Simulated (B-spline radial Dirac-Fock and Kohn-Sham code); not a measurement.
## Characteristic X-ray lines: Cm⁶³⁺

System: curium as Cm⁶³⁺, [Ar] 3d10 4s2 4p3.

Level of theory: Dirac-Fock ΔSCF + Breit + QED; a radial B-spline solver. A line energy is the difference of two single-hole energies; the list is a selection of electric-dipole transitions between resolved j subshells. Correlation and solid-state effects are left out.

```csv
line,energy (eV),wavelength (Å)
Kβ1 (K-M3),123678.4,0.10025
Kα1 (K-L3),109323.6,0.11341
Lβ3 (L1-M3),19920.5,0.62239
Lβ6 (L3-N1),18004.6,0.68862
Lα1 (L3-M5),15151.4,0.81830
Lα2 (L3-M4),14923.4,0.83081
Lℓ (L3-M1),12822.0,0.96697
M3-N1,3649.9,3.3969
```

Values without a named source are computed, but for edge energies of neutral atoms, which are taken from tables.
